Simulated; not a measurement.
Reactions of CH2ClNSi, SMILES `N#C[SiH2]Cl`.

Calculated with an electronic-structure code (gas phase, PBE0-D4/def2-TZVP geometries, no zero-point term in ΔE). CBS: MP2 limit from def2 TZ/QZ plus the TZ coupled-cluster correction, frozen cores. This one scheme is used for every species, atoms too. No spin–orbit coupling; open shells (•) take unrestricted orbitals. Each species was taken in one conformer, which may not be the lowest. Close contacts that the SMILES don't draw, and that count in the energies: O···B 1.68 Å in `BCO`.

(1) Order these by ΔE at CCSD(T)/CBS, lowest first. (Estimate.)
A. `N#C[SiH2]Cl` + `F[C](F)F`• → `N#C[SiH]Cl`• + trifluoromethane
B. `N#C[SiH2]Cl` + PH₃ → `N#C[SiH2]P` + HCl
C. `N#C[SiH2]Cl` → `C#N` + `[SiH]Cl`
D. `N#C[SiH2]Cl` + `BCO` → `BCOC#N` + `[SiH3]Cl`
E. `N#C[SiH2]Cl` + H• → `N#C[SiH]Cl`• + H₂
F. `N#C[SiH2]Cl` + `CCN` → `CCN[SiH2]Cl` + `C#N`
G. `N#C[SiH2]Cl` + H–F → `F[SiH2]Cl` + `C#N`
H. `N#C[SiH2]Cl` + `OC(F)[SiH3]` → `N#COC(F)[SiH3]` + `[SiH3]Cl`

Largest T1 diagnostic: 0.022, for `N#C[SiH]Cl`•.

Results:

(1) G (-105.1 kJ/mol), A (-69.2 kJ/mol), E (-51.0 kJ/mol), F (-37.6 kJ/mol), B (+66.8 kJ/mol), D (+106.9 kJ/mol), H (+132.4 kJ/mol), C (+227.8 kJ/mol).

Wall times of runs on species here (2 to 13 atoms): PBE0-D4/def2-TZVP relaxation (19 runs), 0.15 to 38 s each; PBE0-D4/def2-TZVP vibrational analysis (18 runs), 0.15 s to 3 min each. They ran on 2 to 4 threads of various AMD EPYC, Arm Neoverse and Intel Xeon processors (where recorded). Some hosts were shared with other jobs. The program was a development build.
